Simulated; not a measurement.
Question: Species: Th85+. Configuration: [He] 2s2 2p1. All-electron calculation, scalar-relativistic Kohn-Sham, PBE, spin-polarised, spherical densities, finite nucleus; open shells are filled with parallel spins first (spin-orbit coupling, left out, can overturn this in heavy ions); Fermi nuclear charge, rms radius 5.7848 fm. Program: a radial shooting solver on a logarithmic mesh with Libxc functionals. Some entries of the table are withheld. Estimate them.

orbital  occ.  eigenvalue (eV)  <r> (bohr)
1s up       1              (1)     0.01406
1s down     1              (2)     0.01406
2s up       1        -30213.62         (3)
2s down     1        -30161.17         (4)
2p up       1        -27045.54     0.05250
2p down     0        -26987.60     0.05255

Answer: 
(1) 1s up eigenvalue (eV): -121150.5
(2) 1s down eigenvalue (eV): -121124.1
(3) 2s up <r> (bohr): 0.05735
(4) 2s down <r> (bohr): 0.05739

Timing: the calculation behind this needed 0.07 s (wall time) on one thread (processor not recorded).
